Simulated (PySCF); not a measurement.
**Computed data sheet: butyl vinyl ether, `C=COCCCC`**

Butyl vinyl ether, C6H12O.
Atom-mapped SMILES: `[CH2:1]=[CH:2][O:3][CH2:4][CH2:5][CH2:6][CH3:7]` (hydrogens: H8, H9 on C1; H10 on C2; H11, H12 on C4; H13, H14 on C5; H15, H16 on C6; H17, H18, H19 on C7)

Some functional groups and rings: C=C double bond and ether.

GFN2-xTB geometry:

```yaml
Point_group_of_the_GFN2-xTB_geometry: Cs
Rotational_constants_A_B_C_of_the_GFN2-xTB_geometry: 10.715, 0.927, 0.872 GHz
```

PBE0/pcSseg-1 ground state and GIAO shieldings, non-relativistic (PySCF):

```yaml
Dipole_moment: 1.10 D
HOMO_energy: -6.68 eV
LUMO_energy: 1.09 eV
HOMO–LUMO_gap: 7.77 eV
Lowest_Hirshfeld_atomic_charge: -0.16 e on C1
Highest_Hirshfeld_atomic_charge: +0.05 e on H10
13C_chemical_shifts_computed_TMS_as_zero_by_class: 160.2 (C2), 86.6 (C1), 70.2 (C4), 36.4 (C5), 22.7 (C6), 16.9 (C7) ppm
1H_chemical_shifts_computed_TMS_as_zero_by_class: 6.78 (H10), 4.12 (H9), 4.04 (H8), 3.60 (H11/H12), 1.73 (H13/H14), 1.23 (H15/H16), 1.14 (H17/H18/H19) ppm
Isotropic_shieldings_of_nuclei_other_than_C_and_H_by_class: 192 (O3) ppm
Mayer_bond_orders_between_heavy_atoms: C1–C2 1.88, C2–O3 1.07, O3–C4 0.87, C4–C5 1.05, C5–C6 1.02, C6–C7 1.07
```

Monoisotopic mass from the formula: 100.0888 u.

With B = h/(8π²I), that is 505.379 GHz u Å² over I, the principal moments of inertia are 47.2, 545.1 and 579.7 u Å² (most abundant isotopes); the inertial defect Ic − Ia − Ib is -12.6 u Å² (zero for a rigid planar frame, negative otherwise). A dipole of 1.10 D is allowed in Cs, and pure rotational transitions are dipole-allowed. The dipole equals about 3.7 × 10⁻³⁰ C·m (1 D = 3.33564 × 10⁻³⁰ C·m). The rotational constants make it an asymmetric top with κ = (2B − A − C)/(A − C) = -0.99, nearer the prolate limit (−1).

One conformer (not necessarily the lowest) at the GFN2-xTB geometry, without solvent or vibrations. NMR classes are plain means over equivalent atoms (diastereotopic ones count apart unless rotation or inversion swaps them), as if these changed places fast; in this geometry the members of some classes differ.

For the NMR shielding job (PBE0/pcSseg-1), the run took about 23 s of CPU time (one thread, shared machine).

The values belong to the conformer `[CH2:1]=[CH:2][O:3][CH2:4][CH2:5][CH2:6][CH3:7]`: C1–C2–O3–C4 0°, C2–O3–C4–C5 180°, O3–C4–C5–C6 180°, C4–C5–C6–C7 180°.
